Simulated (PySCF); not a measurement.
**The 22-electron isoelectronic series, non-relativistic**

Calculated with PySCF 2.14 from differences of total energies of unrestricted determinants, without spin-orbit coupling. Each ion has its own even-tempered basis scaled to its charge (17s11p8d4f4g for the first); frozen: [Ne]. Ionisation energies in eV, correlation energies of the ion in mhartree.

| ion | configuration | UHF | LDA | PBE | PBE0 | r2SCAN | MP2 (outer shells) | E_corr MP2 | NIST (with spin-orbit, Breit and QED) |
| --- | --- | --- | --- | --- | --- | --- | --- | --- | --- |
| Kr¹⁴⁺ | [Ar] 3d4 (5D) | 493.01 | 494.18 | 493.44 | 493.76 | 493.32 | 493.88 | -446.3 | 492 ± 5 (t) |
| Mo²⁰⁺ | [Ar] 3d4 (5D) | 892.68 | 893.50 | 892.71 | 893.15 | 892.61 | 893.38 | -456.8 | 890 ± 4 (t) |
| Cd²⁶⁺ | [Ar] 3d4 (5D) | 1402.1 | 1402.5 | 1401.7 | 1402.2 | 1401.6 | 1402.6 | -467.1 | 1401 ± 4 (t) |
| Xe³²⁺ | [Ar] 3d4 (5D) | 2020.9 | 2020.9 | 2020.0 | 2020.7 | 2020.0 | 2021.3 | -476.5 | 2023 ± 4 (t) |
| Nd³⁸⁺ | [Ar] 3d4 (5D) | 2748.9 | 2748.5 | 2747.6 | 2748.4 | 2747.6 | 2749.2 | -483.4 | 2758 ± 4 (t) |
| Hf⁵⁰⁺ | [Ar] 3d4 (5D) | 4532.2 | 4531.0 | 4530.0 | 4531.0 | 4530.0 | 4532.2 | -499.7 | 4573 ± 4 (t) |
| Ir⁵⁵⁺ | [Ar] 3d4 (5D) | 5403.9 | 5402.4 | 5401.3 | 5402.5 | 5401.4 | 5403.8 | -506.3 | 5466 ± 5 (t) |
| Pb⁶⁰⁺ | [Ar] 3d4 (5D) | 6351.5 | 6349.6 | 6348.5 | 6349.8 | 6348.7 | 6351.3 | -512.3 | 6442 ± 10 (t) |
| Ra⁶⁶⁺ | [Ar] 3d4 (5D) | 7588.2 | 7585.8 | 7584.7 | 7586.1 | 7584.9 | 7587.8 | -520.8 | 7720 ± 40 (t) |
| Pu⁷²⁺ | [Ar] 3d4 (5D) | 8933.9 | 8931.2 | 8930.1 | 8931.5 | 8930.2 | 8933.4 | -529.5 | 9130 ± 70 (t) |
| Fm⁷⁸⁺ | [Ar] 3d4 (5D) | 10388.6 | 10385.4 | 10384.3 | 10385.9 | 10384.5 | 10388.0 | -535.5 | 10660 ± 120 (t) |
| Sg⁸⁴⁺ | [Ar] 3d4 (5D) | 11952.0 | 11948.3 | 11947.2 | 11948.9 | 11947.4 | 11951.2 | -543.4 | 12320 ± 200 (t) |

Interpolate the row of Dy⁴⁴⁺.

configuration [Ar] 3d4 (5D); UHF 3586.1; LDA 3585.3; PBE 3584.3; PBE0 3585.2; r2SCAN 3584.3; MP2 (outer shells) 3586.2; E_corr MP2 -492.1; NIST (with spin-orbit, Breit and QED) 3607 ± 4 (t).

Each ion has its own basis, so a series isn't perfectly smooth.

NIST values marked (s) are semi-empirical, (t) theoretical. Open shells are high-spin determinants of the terms that Hund's rules give; for the heavier ions, far from LS coupling, these are not the ground levels.

All relativistic terms are absent from the calculated values; where these lie close to NIST, scalar and spin-orbit shifts of opposite sign can cancel.
